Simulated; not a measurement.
A geometry optimisation was started from the structure below. Ge(CH3)4, start shape: square planar.

```xyz
17

Ge     0.0000     0.0000     0.0000
C      2.0123     0.0000     0.0000
H      2.3761     0.0000     1.0275
H      2.3761    -0.8898    -0.5137
H      2.3761     0.8898    -0.5137
C      0.0000     2.0123     0.0000
H      0.0000     2.3761    -1.0275
H     -0.8898     2.3761     0.5137
H      0.8898     2.3761     0.5137
C     -2.0123     0.0000     0.0000
H     -2.3761     0.0000    -1.0275
H     -2.3761    -0.8898     0.5137
H     -2.3761     0.8898     0.5137
C      0.0000    -2.0123     0.0000
H      0.0000    -2.3761     1.0275
H     -0.8898    -2.3761    -0.5137
H      0.8898    -2.3761    -0.5137
```
Charge 0, spin multiplicity 1.

Does this structure survive relaxation with PBE/def2-TZVP, restricted, and what comes out?

After 6 energy evaluations the energy has fallen by 4.46 kcal/mol and the intended bonds are there, in a shape that is square planar. The end point (C2h): saddle of order 2, 737i, 115i cm⁻¹. The lowest imaginary mode moves mainly H3, H7, H15, H11, H9. The symmetry of the start probably held the run here.
Followed downhill from there, the structure relaxes by a further 83.5 kcal/mol and now the bonds are those of the previous point, in a shape that is tetrahedral (now against before: C–Ge 1.98 against 2.06 Å; sorted bond angles differing by up to 71°). The end point (Td): minimum.

Final geometry:
Distances (Å): Ge1–C2 1.976, Ge1–C6 1.976, Ge1–C10 1.977, Ge1–C14 1.976, C2–H3 1.099, C2–H4 1.099, C2–H5 1.099, C6–H7 1.099, C6–H8 1.099, C6–H9 1.099, C10–H11 1.099, C10–H12 1.099, C10–H13 1.099, C14–H15 1.099, C14–H16 1.099, C14–H17 1.099; angles (°): C2–Ge1–C6 109.5, C2–Ge1–C10 109.5, C2–Ge1–C14 109.5, C6–Ge1–C10 109.5, C6–Ge1–C14 109.5, C10–Ge1–C14 109.5, Ge1–C2–H3 110.6, Ge1–C2–H4 110.6, Ge1–C2–H5 110.6, H3–C2–H4 108.3, H3–C2–H5 108.3, H4–C2–H5 108.3, Ge1–C6–H7 110.6, Ge1–C6–H8 110.6, Ge1–C6–H9 110.6, H7–C6–H8 108.3, H7–C6–H9 108.3, H8–C6–H9 108.3, Ge1–C10–H11 110.6, Ge1–C10–H12 110.6, Ge1–C10–H13 110.6, H11–C10–H12 108.3, H11–C10–H13 108.3, H12–C10–H13 108.3, Ge1–C14–H15 110.6, Ge1–C14–H16 110.6, Ge1–C14–H17 110.6, H15–C14–H16 108.3, H15–C14–H17 108.3, H16–C14–H17 108.3.

Bonds are judged by distance (1.2 times the sum of covalent radii, 1.32 for bridging hydrogen, 1.5 where pieces are held stiffly; atoms across a flat four-ring of two O, N, S or halogen bridges, and doubly bridged s-block atoms, are not joined).
